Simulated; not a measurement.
Db0.25+, 104.75 electrons, occupied as [Rn] 5f14 7s2 6d(up 1.75, down 1) (fractional occupations, a model configuration). Calculated with a radial shooting solver on a logarithmic mesh with Libxc functionals: scalar-relativistic Kohn-Sham, r2SCAN, spin-polarised, spherical densities, finite nucleus; meta-GGA in the generalised Kohn-Sham scheme; Fermi nuclear charge, rms radius 5.96 fm (estimated from 0.836 A^(1/3) + 0.57 fm).

Normalised radial functions P(r) = r R(r), r in bohr:

r	6p down	5f down	7s up
0.002306	0.0144	0.0000	0.0507
0.003176	0.0233	0.0000	0.0539
0.004339	0.0366	0.0000	0.0533
0.005975	0.0569	0.0001	0.0465
0.008162	0.0851	0.0002	0.0312
0.01124	0.1224	0.0005	0.0050
0.01536	0.1625	0.0016	-0.0290
0.02115	0.1929	0.0047	-0.0632
0.02889	0.1854	0.0131	-0.0781
0.03979	0.1057	0.0352	-0.0517
0.05436	-0.0513	0.0850	0.0197
0.07485	-0.2244	0.1880	0.0968
0.1023	-0.2460	0.3523	0.0905
0.1408	0.0015	0.5478	-0.0366
0.1924	0.3210	0.6328	-0.1473
0.2649	0.2667	0.4165	-0.0474
0.362	-0.2373	-0.1462	0.1707
0.4985	-0.5300	-0.8203	0.1468
0.681	-0.0531	-1.1526	-0.1614
0.9378	0.7257	-1.0190	-0.3160
1.281	1.0014	-0.6566	-0.0485
1.764	0.7163	-0.3145	0.4020
2.41	0.3176	-0.1153	0.6498
3.319	0.0847	-0.0299	0.5819
4.535	0.0137	-0.0055	0.3349
6.245	0.0009	-0.0005	0.1149
8.532	0.0000	0.0000	0.0226

6p down: eigenvalue -39.740 eV, 4 radial nodes at r = 0.0497, 0.141, 0.317, 0.696 bohr, <r> = 1.41 bohr, 90 % of the charge inside 2.04 bohr. 5f down: eigenvalue -25.987 eV, 1 radial node at r = 0.338 bohr, <r> = 0.896 bohr, 90 % of the charge inside 1.40 bohr. 7s up: eigenvalue -8.361 eV, 6 radial nodes at r = 0.0118, 0.0505, 0.131, 0.283, 0.586, 1.33 bohr, <r> = 3.05 bohr, 90 % of the charge inside 4.46 bohr.

The run behind this took 0.4 s (wall time) on one thread (processor not recorded).
